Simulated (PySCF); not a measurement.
H3NO3S, SMILES NS(=O)(=O)O. Atoms are numbered in the order given.

```xyz
8

N     -0.2087     1.5386     0.0000
S      0.1619    -0.0631     0.0000
O      0.7775    -0.3865     1.2728
O      0.7775    -0.3865    -1.2728
O     -1.3651    -0.6967     0.0000
H     -0.6864     1.8312     0.8515
H     -0.6864     1.8312    -0.8515
H     -1.2753    -1.6663     0.0000
```

Geometry optimised at r2SCAN-D4/def2-SVP. The values are those of a single conformer.

Level of theory: r2SCAN/def2-TZVP in PySCF.

ESP charges are fitted to the potential on shells at 1.4 to 2.0 van der Waals radii. Atomic charges (e):

| atom | ESP fit | meta-Löwdin | Mulliken | Löwdin | IAO |
|---|---|---|---|---|---|
| N1 | -0.76 | -0.68 | -0.46 | -0.26 | (withheld) |
| S2 | 0.92 | 2.02 | 0.86 | 0.52 | 2.27 |
| O3 | -0.42 | -0.78 | -0.43 | -0.27 | -0.86 |
| O4 | -0.42 | -0.78 | -0.43 | -0.27 | -0.86 |
| O5 | -0.57 | -0.69 | -0.41 | -0.21 | (withheld) |
| H6 | 0.40 | 0.27 | 0.26 | 0.16 | (withheld) |
| H7 | 0.40 | 0.27 | 0.26 | 0.16 | (withheld) |
| H8 | 0.44 | 0.37 | 0.34 | 0.18 | 0.39 |

**Question.** What belongs in the gaps? (An estimate is asked for; the answer gives what the named calculation found.)

**Answer.** 
- N1, IAO: -0.79
- O5, IAO: -0.74
- H6, IAO: 0.30
- H7, IAO: 0.30

Computed Mayer and Wiberg (Löwdin basis) orders of the bonds:
| bond | Mayer | Wiberg |
|---|---|---|
| N1–S2 | 1.08 | 1.42 |
| S2–O3 | 1.91 | 2.39 |
| S2–O4 | 1.91 | 2.39 |
| S2–O5 | 1.03 | 1.39 |
| N1–H6 | 0.90 | 0.96 |
| N1–H7 | 0.90 | 0.96 |
| O5–H8 | 0.86 | 1.04 |
